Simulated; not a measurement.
Species: Cm. Configuration: [Rn] 5f7 6d1 7s2.

Method: scalar-relativistic Kohn-Sham, PBE, spin-polarised, spherical densities, finite nucleus; open shells are filled with parallel spins first (spin-orbit coupling, left out, can overturn this in heavy ions); Fermi nuclear charge, rms radius 5.8153 fm; hard spherical wall at 20 bohr; computed with a radial shooting solver on a logarithmic mesh with Libxc functionals.

Energy parts (hartree):
total: -31199.5153
kinetic: 37333.0103
electron-nucleus: -79555.5635
Hartree: 11533.0176
exchange-correlation: -509.9797

Orbitals (lengths in bohr, moments of r in powers of bohr; <r^-3> diverges for s and p1/2; r(90%) holds 90 % of the orbital's charge):
[
 {"orbital": "1s up", "occ.": "1", "eigenvalue (hartree)": "-4729.700", "r(90%)": "0.0238", "<r^-3>": "-"},
 {"orbital": "1s down", "occ.": "1", "eigenvalue (hartree)": "-4729.700", "r(90%)": "0.0238", "<r^-3>": "-"},
 {"orbital": "2s up", "occ.": "1", "eigenvalue (hartree)": "-899.2201", "r(90%)": "0.0841", "<r^-3>": "-"},
 {"orbital": "2s down", "occ.": "1", "eigenvalue (hartree)": "-899.2189", "r(90%)": "0.0841", "<r^-3>": "-"},
 {"orbital": "2p up", "occ.": "3", "eigenvalue (hartree)": "-735.9138", "r(90%)": "0.0830", "<r^-3>": "57040"},
 {"orbital": "2p down", "occ.": "3", "eigenvalue (hartree)": "-735.9126", "r(90%)": "0.0830", "<r^-3>": "57040"},
 {"orbital": "3s up", "occ.": "1", "eigenvalue (hartree)": "-230.2637", "r(90%)": "0.204", "<r^-3>": "-"},
 {"orbital": "3s down", "occ.": "1", "eigenvalue (hartree)": "-230.2334", "r(90%)": "0.204", "<r^-3>": "-"},
 {"orbital": "3p up", "occ.": "3", "eigenvalue (hartree)": "-185.3702", "r(90%)": "0.215", "<r^-3>": "14070"},
 {"orbital": "3p down", "occ.": "3", "eigenvalue (hartree)": "-185.3382", "r(90%)": "0.215", "<r^-3>": "14070"},
 {"orbital": "3d up", "occ.": "5", "eigenvalue (hartree)": "-148.8294", "r(90%)": "0.203", "<r^-3>": "1502"},
 {"orbital": "3d down", "occ.": "5", "eigenvalue (hartree)": "-148.8042", "r(90%)": "0.203", "<r^-3>": "1502"},
 {"orbital": "4s up", "occ.": "1", "eigenvalue (hartree)": "-60.21465", "r(90%)": "0.427", "<r^-3>": "-"},
 {"orbital": "4s down", "occ.": "1", "eigenvalue (hartree)": "-60.19503", "r(90%)": "0.427", "<r^-3>": "-"},
 {"orbital": "4p up", "occ.": "3", "eigenvalue (hartree)": "-45.56631", "r(90%)": "0.467", "<r^-3>": "3785"},
 {"orbital": "4p down", "occ.": "3", "eigenvalue (hartree)": "-45.55011", "r(90%)": "0.467", "<r^-3>": "3783"},
 {"orbital": "4d up", "occ.": "5", "eigenvalue (hartree)": "-31.67081", "r(90%)": "0.495", "<r^-3>": "371.4"},
 {"orbital": "4d down", "occ.": "5", "eigenvalue (hartree)": "-31.65275", "r(90%)": "0.495", "<r^-3>": "371.3"},
 {"orbital": "4f up", "occ.": "7", "eigenvalue (hartree)": "-17.27233", "r(90%)": "0.505", "<r^-3>": "84.54"},
 {"orbital": "4f down", "occ.": "7", "eigenvalue (hartree)": "-17.24323", "r(90%)": "0.504", "<r^-3>": "84.53"},
 {"orbital": "5s up", "occ.": "1", "eigenvalue (hartree)": "-13.74326", "r(90%)": "0.866", "<r^-3>": "-"},
 {"orbital": "5s down", "occ.": "1", "eigenvalue (hartree)": "-13.64667", "r(90%)": "0.863", "<r^-3>": "-"},
 {"orbital": "5p up", "occ.": "3", "eigenvalue (hartree)": "-9.12996", "r(90%)": "0.985", "<r^-3>": "935.7"},
 {"orbital": "5p down", "occ.": "3", "eigenvalue (hartree)": "-9.00417", "r(90%)": "0.981", "<r^-3>": "945.8"},
 {"orbital": "5d up", "occ.": "5", "eigenvalue (hartree)": "-4.49517", "r(90%)": "1.17", "<r^-3>": "76.21"},
 {"orbital": "5d down", "occ.": "5", "eigenvalue (hartree)": "-4.34351", "r(90%)": "1.17", "<r^-3>": "77.21"},
 {"orbital": "5f up", "occ.": "7", "eigenvalue (hartree)": "-0.30125", "r(90%)": "1.95", "<r^-3>": "8.584"},
 {"orbital": "5f down", "occ.": "0", "eigenvalue (hartree)": "-0.14856", "r(90%)": "2.08", "<r^-3>": "8.274"},
 {"orbital": "6s up", "occ.": "1", "eigenvalue (hartree)": "-2.10314", "r(90%)": "1.90", "<r^-3>": "-"},
 {"orbital": "6s down", "occ.": "1", "eigenvalue (hartree)": "-1.95472", "r(90%)": "1.93", "<r^-3>": "-"},
 {"orbital": "6p up", "occ.": "3", "eigenvalue (hartree)": "-0.99229", "r(90%)": "2.42", "<r^-3>": "150.8"},
 {"orbital": "6p down", "occ.": "3", "eigenvalue (hartree)": "-0.87843", "r(90%)": "2.48", "<r^-3>": "141.6"},
 {"orbital": "6d up", "occ.": "1", "eigenvalue (hartree)": "-0.09032", "r(90%)": "4.92", "<r^-3>": "4.426"},
 {"orbital": "6d down", "occ.": "0", "eigenvalue (hartree)": "-0.04461", "r(90%)": "6.03", "<r^-3>": "3.106"},
 {"orbital": "6f up", "occ.": "0", "eigenvalue (hartree)": "0.04809", "r(90%)": "16.3", "<r^-3>": "0.003149"},
 {"orbital": "7s up", "occ.": "1", "eigenvalue (hartree)": "-0.17610", "r(90%)": "5.53", "<r^-3>": "-"},
 {"orbital": "7s down", "occ.": "1", "eigenvalue (hartree)": "-0.14646", "r(90%)": "5.89", "<r^-3>": "-"},
 {"orbital": "7p up", "occ.": "0", "eigenvalue (hartree)": "-0.04511", "r(90%)": "8.78", "<r^-3>": "8.449"},
 {"orbital": "7p down", "occ.": "0", "eigenvalue (hartree)": "-0.03324", "r(90%)": "9.59", "<r^-3>": "6.643"},
 {"orbital": "7d up", "occ.": "0", "eigenvalue (hartree)": "0.02465", "r(90%)": "15.5", "<r^-3>": "0.2614"}
]

The highest occupied level is 6d up at -2.458 eV. The configuration is held as typed, so some empty levels lie below it. The electron density at the nucleus is 9.651e+06 e/bohr^3 (large components only).

The run behind this took 0.36 s on one thread (processor not recorded).
